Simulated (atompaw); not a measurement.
**Building the PAW (atompaw) potential for radium (LDA (PW92), non-relativistic).**

Input for atompaw 4.2.0.5:

```
Ra 88
LDA-PW loggrid 2001 logderivrange -2 5 176
7 7 6 4 0 0
7 0 1
7 1 1
6 2 0
0 0 0
c
c
c
c
c
c
v
c
c
c
c
c
v
c
c
c
v
c
2
3.00 3.00 2.10 2.75
y
1.7
n
y
2.6
n
y
2.95
n
bloechl besselshape
3 0 vpsmatchnc
PWSCFOUT
UPFDX 0.0125d0 UPFXMIN -7.d0 UPFZMESH 88.d0
END
```

Command:

```bash
atompaw < Ra.input > Ra.log
```

Output (summary file):

```
[... start of the log left out ...]

 Exchange-correlation type: LDA, Perdew-Wang correlation

 Radial integration grid is logarithmic
 r0 =   7.8597703E-05 h =   6.9165979E-03   n =      2001 rmax =   8.0000000E+01

 Non-relativistic calculation

 SCatom converged in   1 iterations
   nz     =  88.00
   delta  =       3.337036393166E-19

 Valence Electron Orbital energies:
  n  l      occupancy      energy
   7  0      1.0000000E+00 -2.6275983E-01
   7  1      1.0000000E+00 -1.3019288E-01
   6  2      0.0000000E+00 -2.5137445E-01

 Total energy
   Total                    :   -46177.17440433964657
   Valence                  :     -791.53081536392051

 PAW parameters:
       lmax =            2
         rc =    3.0148020275862750
        irc =         1527
   rc_shape =    3.0148020275862750
    rc_vloc =    2.1040410237110052
    rc_core =    2.7555469164983912

iter nodes cp cpmin cpmax 999 0 -9.9972157E+01 -1.0000000E+02 -1.9961497E+01
iter nodes del 999 0 -285.55342095389557
bsolv iter cp 1000 -99.519565997175462
iter nodes cp cpmin cpmax 1000 0 -9.9519566E+01 -1.0000000E+02 -1.9961497E+01
iter nodes del 1000 0 -284.76478765653610
terminating projector 1000
```

The run stopped because the iteration for the Blöchl projector did not settle.

The run took about 1.2 s on one core of a shared server CPU.
